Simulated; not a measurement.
Polarisability of neutral berkelium, [Rn] 5f9 7s2, at imaginary frequency. All-electron calculation, non-relativistic Kohn-Sham, exchange-only LDA, spin-polarised, spherical densities, point nucleus; open shells are filled with parallel spins first (spin-orbit coupling, left out, can overturn this in heavy ions); relativity is left out, which matters for an element this heavy. Program: a radial shooting solver on a logarithmic mesh with Libxc functionals. Response by self-consistent Sternheimer equations with the Hartree and adiabatic exchange-only LDA kernel.

w (hartree)  alpha1(iw) (bohr^3)
0.00266                    255.8
0.0143                     249.6
0.0360                     220.7
0.0697                     162.5
0.118                      100.1
0.186                      56.89
0.280                      32.77
0.413                      19.94
0.605                      12.75
0.892                      8.238
1.35                       5.103
2.12                       2.890
3.59                       1.415
6.94                      0.5307
17.5                      0.1184

Static values: alpha1 = 256.0 bohr^3 (37.93 angstrom^3; uncoupled 526.0). C6 = 4753, triple-dipole C9 = 875000 atomic units. One-pole (London) frequency 4 C6 / (3 alpha1^2) = 0.097 hartree, against 0.094 for minus the highest occupied eigenvalue. The dipole shielding factor is 0.999, as the force sum rule N/Z = 1.000 demands. Recommended static value: 125 bohr^3 (Schwerdtfeger and Nagle, 2023 table).

Run time: the calculation behind this needed 2 s of wall time on one thread (processor not recorded).
